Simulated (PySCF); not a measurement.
From one molecule to another.

First species: C4H8O2SSi.
SMILES: `C=CCOC(=S)O[SiH3]`

Second species: C₃H₈OSSi.
Structure used (GFN2-xTB), in Å, numbered top down from 1:
```xyz
14
C3H8OSSi angstrom
Si    -2.4734    0.7152    0.3806
O     -1.1650   -0.2121    0.0792
C      0.1226    0.1495   -0.1643
C      1.1282   -1.0007   -0.0446
C      2.1023   -0.2977    0.8986
S      0.9668    1.1131    1.1753
H     -2.7376    1.5984   -0.7585
H     -2.2620    1.5265    1.5768
H     -3.4392   -0.3591    0.5346
H      0.2012    0.7212   -1.0967
H      0.6438   -1.8554    0.4268
H      1.5601   -1.3160   -0.9938
H      2.3315   -0.8257    1.8205
H      3.0199    0.0424    0.4234
```

Levels: B3LYP/def2-SVPD for dipole moment, HOMO energy, LUMO energy, HOMO–LUMO gap, static isotropic polarisability and electronic spatial extent ⟨r²⟩ about the centre of nuclear charge; TDDFT B3LYP/def2-SVPD for lowest singlet excitation; TDA B3LYP/def2-SVPD for lowest triplet excitation (Tamm–Dancoff); GFN2-xTB for rotational constant A and rotational constant C. Geometries: GFN2-xTB. All species are isolated and taken at one optimised geometry, non-relativistic unless stated; the electronic structure was computed with PySCF and density fitting.

The conformers computed, where there is a choice (atom-mapped SMILES and torsion angles):
- `[CH2:1]=[CH:2][CH2:3][O:4][C:5](=[S:6])[O:7][SiH3:8]`: C1–C2–C3–O4 -133°, C2–C3–O4–C5 -175°, C3–O4–C5–S6 1°, O4–C5–O7–Si8 -1°
- `[SiH3:1][O:2][C@@H:3]1[CH2:4][CH2:5][S:6]1`: Si1–O2–C3–C4 165°

Values for the first species:

```
Dipole moment                                                     : 3.83 D
HOMO energy                                                       : -6.32 eV
LUMO energy                                                       : -1.12 eV
HOMO–LUMO gap                                                     : 5.20 eV
Lowest singlet excitation                                         : 3.81 eV
Lowest triplet excitation (Tamm–Dancoff)                          : 3.49 eV
Static isotropic polarisability                                   : 106.5 au
Electronic spatial extent ⟨r²⟩ about the centre of nuclear charge : 1776 bohr²
Rotational constant A                                             : 1.735 GHz
Rotational constant C                                             : 0.620 GHz
```

Question: Estimate the same properties for the second species, and the change in each.

Answer: 
| property | first | second | second less first |
| --- | --- | --- | --- |
| dipole moment | 3.83 D | 1.37 D | -2.46 D |
| HOMO energy | -6.32 eV | -6.32 eV | 0.00 eV |
| LUMO energy | -1.12 eV | -0.60 eV | +0.52 eV |
| HOMO–LUMO gap | 5.20 eV | 5.72 eV | +0.52 eV |
| lowest singlet excitation | 3.81 eV | 4.47 eV | +0.66 eV |
| lowest triplet excitation (Tamm–Dancoff) | 3.49 eV | 4.08 eV | +0.59 eV |
| static isotropic polarisability | 106.5 au | 84.7 au | -21.8 au |
| electronic spatial extent ⟨r²⟩ about the centre of nuclear charge | 1776 bohr² | 1008 bohr² | -768 bohr² |
| rotational constant A | 1.735 GHz | 5.277 GHz | +3.542 GHz |
| rotational constant C | 0.620 GHz | 1.194 GHz | +0.574 GHz |

On the first: The vertical singlet–triplet gap S1 − T1 is 0.32 eV (TDDFT singlet less Tamm–Dancoff triplet; S1: HOMO→LUMO, weight 1.00; T1: HOMO→LUMO, weight 0.99). In atomic units the dipole is 1.51 e·bohr (1 au = 2.5417 D).

On the second: No computed singlet falls in the visible range (750 to 380 nm, 1.65 to 3.26 eV); S1 lies 1.21 eV above its blue end. The dipole matches unit charges of opposite sign 0.29 Å apart (1 e·Å = 4.8032 D).

Timing: of two timed runs behind this (TDDFT B3LYP/def2-SVPD; inputs of 14 to 16 atoms), the shorter took 29 s of wall time and the longer 51 s, on one thread of Arm Neoverse V2. The hosts were shared with other jobs.
